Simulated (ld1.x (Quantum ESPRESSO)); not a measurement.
# Building the ultrasoft potential for Zn (PBEsol, scalar-relativistic).

zinc, ultrasoft, made with ld1.x (Quantum ESPRESSO) 7.5 (PBEsol, scalar-relativistic). Core [Ne], reference 3s2 3p6 3d10 4s2 4p0. Waves: 3s (bound): rcut 1.05, rcutus 1.40 bohr; 4s (bound): rcut 1.05, rcutus 1.40 bohr; 3p (bound): rcut 1.10, rcutus 1.30 bohr; 4p (bound, empty): rcut 1.10, rcutus 1.30 bohr; 3d (bound): rcut 1.15, rcutus 1.60 bohr; 3d channel at 1.95 Ry: rcut 1.15, rcutus 1.60 bohr. Local part: all-electron potential smoothed inside 1.50 bohr (lloc = -2). Core correction: none. Augmentation charge: PSQ, inside the norm-conserving radii.

**Question.** Estimate the cutoffs (Ry, on a coarse ladder) from which the occupation-weighted sum of valence levels, in a spherical-Bessel basis at the reference potential, stays within 10 and 1 mRy of its value at 400 Ry.

**Answer.** 60 Ry and 100 Ry.

**Question.** What does a ghost test show?

**Answer.** No extra level below or beside the all-electron valence levels (s, p, d, f tested).

**Question.** Is the overlap operator S = 1 + Σ q|β⟩⟨β| positive definite (Bessel basis up to 400 Ry)?

**Answer.** Yes: its lowest eigenvalue is 0.08 (p channel).

Test run stopped at test 1 of 7 (negative rho).

Time and hardware: the calculation behind this took 0.9 s on one thread (processor not recorded).
